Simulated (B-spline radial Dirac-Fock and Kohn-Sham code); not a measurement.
# EELS cross sections of the U M4 edge

System: atomic uranium, 1s2 2s2 2p6 3s2 3p6 3d10 4s2 4p6 4d10 4f14 5s2 5p6 5d10 5f3 6s2 6p6 6d1 7s2. The computed values come from a radial finite-basis atomic code: the first Born approximation with generalised oscillator strengths from a Dirac-Hartree-Slater potential (longitudinal and transverse terms; continuum final states only, so no white lines or fine structure). The edge is taken at 3728.0 eV (tabulated value).

Generalised oscillator strength df/dE of the whole subshell in 10⁻³ per eV, against momentum transfer:

```tsv
q (1/a₀)	6 eV above	80 eV above	200 eV above	300 eV above
0.0400	0.850	1.62	1.47	1.38
0.0527	0.850	1.62	1.47	1.38
0.0695	0.850	1.62	1.47	1.38
0.0916	0.850	1.62	1.47	1.38
0.121	0.850	1.62	1.47	1.38
0.159	0.849	1.62	1.47	1.38
0.210	0.849	1.62	1.47	1.38
0.277	0.849	1.62	1.47	1.38
0.365	0.849	1.62	1.47	1.38
0.481	0.849	1.62	1.47	1.38
0.634	0.848	1.61	1.47	1.38
0.836	0.846	1.61	1.47	1.37
1.10	0.844	1.61	1.46	1.37
1.45	0.840	1.60	1.46	1.37
1.91	0.833	1.58	1.45	1.36
2.52	0.821	1.56	1.43	1.35
3.33	0.800	1.51	1.40	1.33
4.39	0.765	1.44	1.34	1.28
5.78	0.707	1.31	1.24	1.20
7.62	0.615	1.11	1.08	1.06
10.0	0.479	0.832	0.824	0.823
13.2	0.311	0.503	0.510	0.519
17.5	0.154	0.228	0.235	0.242
23.0	0.0595	0.0830	0.0857	0.0884
30.3	0.0229	0.0310	0.0319	0.0329
40.0	0.00756	0.00975	0.0101	0.0104
```

As q goes to zero the values tend to the optical oscillator strength. At 300 eV above the edge the largest value on this grid is at q = 0.0400 per a₀; a free electron at rest would take up the loss of 4028 eV at q = 17.2 per a₀, where the Bethe ridge forms once the loss is well above the edge energy.
